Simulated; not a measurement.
A set of 12 reactions (bond dissociation), with CCSD(T)/CBS values in kJ/mol:

```tsv
reaction	ΔE
`FC[SiH](F)Cl` → `[CH2]F`• + `F[SiH]Cl`•	380.8
`[SiH3][SiH2][GeH3]` → `[GeH3]`• + `[SiH2][SiH3]`•	320.3
`FC1C=C1` → `[CH]1C=C1`• + F•	514.2
`CO[Si](O)(Cl)Cl` → Cl• + `CO[Si](O)Cl`•	498.0
`C[S][Al]([CH3])[Cl]` → `[CH3][Al][S]C`• + Cl•	514.6
`OC[SiH2]O` → `[CH2]O`• + `O[SiH2]`•	354.7
`BCBr` → `[BH2]`• + `[CH2]Br`•	468.9
`[Cl][SnH]([Cl])[Cl]` → H• + `[Cl][Sn]([Cl])[Cl]`•	317.6
`COB(S)Cl` → `S[B]Cl`• + `C[O]`•	580.5
`C[SiH2][SnH2][F]` → `C[SiH2]`• + `[F][SnH2]`•	303.3
`[F][Sn]([Cl])([Cl])[Br]` → Br• + `[F][Sn]([Cl])[Cl]`•	336.2
`FCO[SiH2][SeH]` → `[O]CF`• + `[SiH2][SeH]`•	488.6
```

Gas-phase electronic energies from the program, PBE0-D4/def2-TZVP geometries. CCSD(T)/CBS adds triple-zeta CCSD(T) − MP2 to the extrapolated MP2 energy (def2 sets, frozen cores). This one scheme is used for every species, atoms too. Functionals use def2-TZVPP. B3LYP here is the variant with VWN-RPA as its local correlation; programs differ in this. Open shells (•) are unrestricted, without spin–orbit coupling. Spin–orbit coupling would lower the free atoms: a little for Cl, F; clearly for Br. def2 core potentials past Kr. Bonds to Br, Ge, Se, Sn are less sure, by a few kJ/mol each and by 10 to 20 or more in all where they break to atoms, as the def2 sets lack core-valence functions. Scalar relativity is left out up to krypton. Each species was taken in one conformer, which may not be the lowest. Close contacts that the SMILES don't draw, and that count in the energies: Br···B 2.32 Å in `BCBr`.

Task: Give the mean, mean absolute and largest difference (level minus CCSD(T)/CBS, kJ/mol) for: PBE-D4, ωB97M-V, r2SCAN, PBE0, B3LYP, HF/def2-TZVPP, MP2/def2-TZVPP, SCS-MP2/def2-TZVPP, CCSD/def2-TZVPP, CCSD(T)/def2-TZVPP, HF/def2-QZVPP, SCS-MP2/def2-QZVPP, MP2/CBS(def2), CCSD/CBS(def2). (Estimate.)

Result: Computed: 
```
             level    mean  mean absolute  largest
            PBE-D4   -24.3           26.6    -59.1
           ωB97M-V    -5.6            8.2    -29.1
            r2SCAN   -32.2           32.2    -56.5
              PBE0   -28.1           28.1    -53.2
             B3LYP   -39.3           39.3    -59.8
     HF/def2-TZVPP  -120.9          120.9   -184.4
    MP2/def2-TZVPP     3.9           10.2     27.3
SCS-MP2/def2-TZVPP    -2.3            7.4    -16.4
   CCSD/def2-TZVPP   -22.0           22.0    -33.7
CCSD(T)/def2-TZVPP   -14.0           14.0    -24.3
     HF/def2-QZVPP  -121.3          121.3   -183.6
SCS-MP2/def2-QZVPP     6.3            7.3     25.9
     MP2/CBS(def2)    17.9           19.4     42.0
    CCSD/CBS(def2)    -8.0            8.1    -12.7
```

The largest T1 diagnostic in the set is 0.021, for `[O]CF`• (customary mark 0.045).

CCSD(T)/CBS is a level of theory with its own doubt, and the functionals carry their triple-zeta basis error, so these figures describe this set and don't rank the functionals.

Wall-clock times of runs on species here (3 to 11 atoms): PBE-D4/def2-TZVPP single point (31 runs), 0.7 to 5.5 s each on 2 to 4 threads, plus one NVIDIA H100 GPU for one of the runs; B97M-V/def2-TZVPP single point (25 runs), 2 to 14 s each on 2 to 4 threads; wB97M-V/def2-TZVPP single point (31 runs), 2 to 22 s each on 2 to 4 threads, plus one NVIDIA H100 GPU for one of the runs; CCSD(T)/def2-QZVPP single point (7 runs), 3.4 to 32 s each on 2 threads, plus one NVIDIA H100 GPU for 4 of the runs; CCSD(T)/def2-TZVPP single point (31 runs), 1.4 s to 15 min each on 2 to 4 threads, plus one NVIDIA H100 GPU for 5 of the runs; PBE0-D4/def2-TZVP vibrational analysis (25 runs), 1.7 s to 2.7 min each on 2 to 4 threads. They ran on various AMD EPYC, Arm Neoverse and Intel Xeon processors (where recorded). Some hosts and some GPUs were shared with other jobs. The program was a development build.
